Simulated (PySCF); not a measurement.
In(H)(F)2(OMe2) (C2H7F2InO), SMILES O(C)C.[F][InH][F] (of its parts, which are bonded in the computed structure), neutral, multiplicity 1.

Geometry: PBE-D3(BJ)/def2-SVP. The def2 effective core potentials stand for the cores of In; spin–orbit coupling is left out.

Calculation: TDA-PBE/def2-SVPD (PySCF).

Vertical excitations. Isolated molecule, no solvent.

```csv
state,energy (eV),λ (nm),f,main pairs
S1,5.52,225,0.007,HOMO→LUMO 98 %
S2,5.92,209,0.005,"HOMO−3→LUMO 55 %, HOMO−2→LUMO 41 %"
S3,5.95,208,0.029,"HOMO−1→LUMO 51 %, HOMO−3→LUMO 27 %, HOMO−2→LUMO 14 %"
S4,6.02,206,0.037,"HOMO−2→LUMO 40 %, HOMO−1→LUMO 32 %, HOMO−3→LUMO 17 %, HOMO−5→LUMO 9 %"
S5,6.20,200,0.023,HOMO−4→LUMO 98 %
S6,6.48,191,0.014,HOMO→LUMO+1 95 %
S7,6.62,187,0.023,HOMO−1→LUMO+1 94 %
S8,6.72,185,0.004,HOMO−2→LUMO+1 97 %
S9,6.81,182,0.003,"HOMO−3→LUMO+1 77 %, HOMO−6→LUMO 17 %"
S10,7.05,176,0.007,HOMO→LUMO+2 97 %
T1,5.28,235,0,HOMO−1→LUMO 88 %
T2,5.37,231,0,HOMO→LUMO 95 %
T3,5.61,221,0,HOMO−2→LUMO 92 %
T4,5.68,218,0,HOMO−3→LUMO 94 %
```
Triplets are in the Tamm–Dancoff approximation.
